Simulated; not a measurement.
Input (wB97X/def2-TZVPD):

Input:
```yaml
crystal:
  periodic: [false, false, false]
  atoms:
    - {symbol: In, position_ang: [-0.25308700, -0.11918685, -0.18811524]}
    - {symbol: O, position_ang: [1.39722498, 0.54588492, 1.00268226]}
    - {symbol: H, position_ang: [1.22346323, 1.47307605, 1.19618856]}
basis:
  gaussian:
    orbitals: def2-TZVPD
hamiltonian:
  xc: {name: wB97X}
```

End of the output:

```
integrals: 0.04 GiB planned
713 factors; their error is unknown
integrals: 0.07 GiB planned
221 factors; integrals over basis functions are off by at most 3.5e-5 eV
mean field: 0.38 GiB planned
mean field evaluation 1: about -7232.4096 eV, gradient 6.2e1 eV
mean field evaluation 2: about -7205.3294 eV, gradient 1.3e2 eV
mean field evaluation 4: about -7239.4660 eV, gradient 2.0e0 eV
mean field evaluation 8: about -7239.4674 eV, gradient 6.2e-2 eV
mean field evaluation 16: about -7239.4991 eV, gradient 4.8e-5 eV
mean field -7239.49907189 eV, -266.0466837832 hartree, gradient 4.8e-5 eV, S^2 0.000000; 0 other end points of the search recorded, 0 dependent functions left out
reference -7239.49903786 eV, -266.0466825325 hartree; 15, 15 occupied and 90, 90 virtual orbitals, 713 factors
Total energy: -7239.49903786 eV, -266.0466825325 hartree
```
